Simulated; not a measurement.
Consider the ligand exchange at a B–N bond: `BNC` + `C[SiH](O)F` → `BO[SiH](C)F` + CH₃NH₂.

Computed with an electronic-structure code on PBE0-D4/def2-TZVP structures; ΔE is electronic, products minus reactants. CCSD(T)/CBS is the MP2 limit (def2-TZVPP, def2-QZVPP) plus CCSD(T) − MP2 in def2-TZVPP, frozen cores. One conformer a species, not always the lowest.

| species | CCSD(T)/def2-TZVPP energy (Eh) |
| --- | --- |
| `BNC` | -121.12035 |
| `C[SiH](O)F` | -505.10634 |
| `BO[SiH](C)F` | -530.51897 |
| CH₃NH₂ | -95.69970 |

Q: Work out ΔE.

A: ΔE = (-530.51897) + (-95.69970) − (-121.12035) − (-505.10634) = 0.00802 Eh = +0.22 eV. CCSD(T)/CBS gives +0.22 eV.

Largest T1 diagnostic among the species: 0.012.

From PBE to PBE0 (25 % exact exchange), in def2-TZVPP and without D4, ΔE moves by −0.04 eV. In def2-TZVPP, CCSD(T) changes the Hartree–Fock value by +0.17 eV (the triples alone add +0.02 eV) and MP2 changes it by +0.19 eV.

Wall-clock times of runs on species here: CCSD(T)/def2-TZVPP single point (4 runs), 7 s to 2.3 min each. They ran on 2 to 4 threads of Arm Neoverse V2 (where recorded). Some shared hosts; development build.
